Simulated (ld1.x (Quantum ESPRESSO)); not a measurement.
# Transferability test, TM potential for radium (Ra)

ld1.x (Quantum ESPRESSO) 7.5 input, shortened:

```
&input
   title='Ra', zed=88., rel=2, dft='PBE', iswitch=3,
   config='[Rn] 5f-2 6d0 7s1 7p0', rel_dist='average'
 /
 &inputp
   pseudotype=2, tm=.true., lloc=-2, rcloc=2.70,
   nlcc=.true., rcore=2.20
 /
4
7S  1  0   1.00   0.00  2.85  2.85  0.0
7P  2  1   0.00   0.00  4.05  4.05  0.0
6D  3  2   0.00   0.00  4.10  4.10  0.0
5F  4  3  -2.00   0.15  3.65  3.65  0.0
 &test
   configts(1)='6d0 7s1 7p0'
 /
```

Open shells are filled in proportion to 2j + 1 (rel_dist='average').

Energies are relative to the spin-unpolarised reference configuration 6d0 7s1 7p0; without spin polarisation the order of configurations can differ from experiment. Not all tests gave a result: 3 of 7 tests not solved or not reliable. Left out of the table: 6d0 7s1.5 7p0 (pseudo-atom not self-consistent, printed error +137 meV); 6d0 7s0 7p2 (solver errors, printed error -6.9 eV); 6d1 7s1 7p0 (solver errors, printed error -10.5 eV).

**Question.** Give the all-electron excitation energy and the error of the potential for: 6d0 7s2 7p0; 6d0 7s1 7p1; 6d0 7s0 7p1; 6d1 7s0 7p0.

**Answer.**

```
valence configuration  charge  ΔE all-electron (eV)  error AE − PS (meV)
          6d0 7s2 7p0       0                -5.442                -7786
          6d0 7s1 7p1       0                -3.140                 -976
          6d0 7s0 7p1      +1                 2.997                  -38
          6d1 7s0 7p0      +1                 1.643                  -22
```

Levels in the configuration 6d0 7s0 7p1:

```tsv
level	all-electron (eV)	pseudo (eV)
7p j=1/2	-5.815	-5.864
7p j=3/2	-5.179	-5.188
```

These tests converged, but a pseudo level misses the all-electron one widely, so the file describes the atom poorly there or has found another state: 6d0 7s2 7p0: 7s by 1.5 eV (a node warning on the way); 6d0 7s1 7p1: 7s by 1.1 eV.

Note: ghost states, extra bound levels that the all-electron valence spectrum of the same l lacks: s at -13.1 eV, p3/2 at -5.4 eV, f5/2 at -3.3 eV, f7/2 at -3.0 eV, p1/2 at -2.30 eV. A true bound ghost makes a file unfit for plane-wave use.

Run time: the calculation behind this needed 3.6 s of wall time on one thread (processor not recorded).
